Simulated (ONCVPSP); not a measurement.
## Hardness and transferability of assorted potentials

Generated with ld1.x 7.5 (TM, RRKJ, ultrasoft, PAW), atompaw 4.2 or ONCVPSP 4.0.1. The cutoff is in Ry: for ld1.x and atompaw files where the sum of valence levels is converged to 10 mRy in a Bessel basis, for ONCV files where the hardest occupied wave has 1 mHa per electron of residual kinetic energy. The error is the largest all-electron minus pseudo excitation energy over each file’s own four to seven test configurations (ionisations up to +4, promotions, holes and added fractions of an electron), all of which were solved. The labels leave out finer settings (local radius, basis sizes, second energies), which also bear on the numbers. Spin-polarised tests are not counted. The rows are a selection from randomly drawn settings: files with unsolved tests, undetermined cutoffs or missed reference levels are left out.

A true bound ghost makes a file unfit for plane-wave use even where its test errors are small: the radial tests pick states by their node count and pass the ghost by.

```tsv
element	potential	cutoff (Ry)	largest error (meV)	bound ghosts
F	ONCV, PBE, scalar-relativistic, rc 0.70/1.15 (sp), local smoothed, core correction yes, reference 2s2 2p5, qcut 10.7/10.2, projectors 2/1	111	+1306	none
Co	ONCV, PBEsol, scalar-relativistic, rc 1.30/1.35/1.25/1.10 (spdf), local smoothed, core correction no, reference 3s2 3p6 3d7 4s1 4p1, qcut 11.3/9.4/12.6/11.4, projectors 2/2/2/2	133	+0.6	none
Co	ONCV, PBE, scalar-relativistic, rc 2.50/3.10/1.10 (spd), local smoothed, core correction no, reference 3d7 4s1 4p1, qcut 2.3/2.8/14.1, projectors 2/2/2	165	+33	s
Rh	ONCV, PBE, scalar-relativistic, rc 3.60/3.45/2.10 (spd), local smoothed, core correction no, reference 4d8 5p1, qcut 2.1/2/8, projectors 2/2/2	42	+12	none
Te	ONCV, LDA (Perdew-Wang 92), scalar-relativistic, rc 1.55/1.55/1.85 (spd), local p, core correction no, reference 5s2 5p4, qcut 3.6/4.7/5, projectors 2/0/2	83	+177	s
Cs	ONCV, PBEsol, scalar-relativistic, rc 2.75/2.50/2.80 (spd), local smoothed, core correction no, reference 5s2 5p6 6s1, qcut 3.9/5.5/3, projectors 2/2/2	18	-145	none
Bi	ONCV, PBE, fully relativistic, rc 1.45/1.70/1.25 (spd), local smoothed, core correction yes, reference 5s2 5p6 5d10 6s2 6p3, qcut 9.4/8.8/8.2, projectors 2/3/3	63	-0.8	s, d5/2, d3/2
```

(1) Fill in the row for Es: ONCV, PBE, fully relativistic, rc 2.10/2.15/2.15/1.40 (spdf), local smoothed, core correction yes, reference 5f11 6s2 6p6 7s1.5 7p0.5, qcut 7/5.7/4.7/13.7, projectors 2/3/3/2.

(2) Fill in the row for Eu: ONCV, PBE, fully relativistic, rc 2.10/2.50/2.80 (spd), local smoothed, core correction yes, reference 5s2 5p6 5d1 6s1.5, qcut 4.3/4.4/5, projectors 2/2/2.

## Answers

(1) cutoff 137 Ry, largest error -5.8 meV, bound ghosts: s.

(2) cutoff 18 Ry, largest error -408 meV, bound ghosts: none.

Cost: 9 timed runs behind this took 2.8 to 17 s of wall time each (median 5.9 s), on one thread (processor not recorded).
